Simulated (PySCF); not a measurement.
AgF, charge +1, doublet, geometry from GFN2-xTB (such geometries of metal compounds can be far from the true shape) (the multiplicity is a formal guess) (core potentials on Ag).

The PySCF input:
```python
from pyscf import gto, scf, dft

mol = gto.M(
    atom='''
Ag   -0.000000   -0.000000   -0.305452
F     0.000000    0.000000    1.595138
''',
    basis='def2-svpd',
    ecp={'Ag': 'def2-svpd'},
    charge=1,
    spin=1,
    verbose=4,
)

mf = dft.UKS(mol)
mf.xc = 'b3lyp'
mf = mf.density_fit(auxbasis='def2-universal-jkfit')
mf.kernel()
```

Estimate the HOMO energy that DF-B3LYP/def2-SVPD in PySCF returns for this input.

-16.72 eV

What Mulliken (on the basis functions themselves) charges in atom order does DF-B3LYP/def2-SVPD give?

Ag1 1.18, F2 -0.18

Predict the nuclear repulsion energy from DF-B3LYP/def2-SVPD.

47.6112 Eh

Predict the total energy from DF-B3LYP/def2-SVPD.

-246.3550 Eh

What is the computed <S^2> (DF-B3LYP/def2-SVPD)?

0.754

Predict the number of basis functions from DF-B3LYP/def2-SVPD.

57

These values belong to the state on which the SCF converged, which isn't shown to be the lowest.
